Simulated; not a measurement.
Consider the cleavage of the Si–Si bond: `C[SiH2][SiH](F)F` + `O[AsH2]` → `C[SiH2][AsH]O` + `F[SiH2]F`.

Isolated molecules relaxed with PBE0-D4/def2-TZVP; ΔE leaves out vibrations. CBS: MP2 limit from def2 TZ/QZ plus the TZ coupled-cluster correction, frozen cores. This one scheme is used for every species. DFT in def2-TZVPP. For As outer-core shells are correlated without core-valence functions, which leaves a few kJ/mol of doubt a bond. Scalar relativity is left out up to krypton. One conformer a species, not always the lowest.

```csv
level,ΔE (kJ/mol)
PBE-D4,-29.8
PBE0-D4,-32.4
ωB97M-V,-39.0
PBE,-28.4
```

(1) What does CCSD(T)/CBS give? (An estimate is asked.)

Largest T1 diagnostic among the species: 0.012.

Answers

(1) The program gave: -40.0 kJ/mol. The listed levels differ from it by 10.2, 7.6, 1.0, 11.6 kJ/mol.

CCSD(T)/CBS has its own doubt, a few kJ/mol and more with outer-core shells, so smaller differences from it don't rank the levels.

Wall times of runs on species here (5 to 11 atoms): PBE-D4/def2-TZVPP single point (4 runs), 0.55 to 2.7 s each; CCSD(T)/def2-TZVPP single point (4 runs), 1.7 s to 3.1 min each. They ran on 2 to 4 threads of various AMD EPYC and Arm Neoverse processors. The hosts were shared, and the program was a development build.
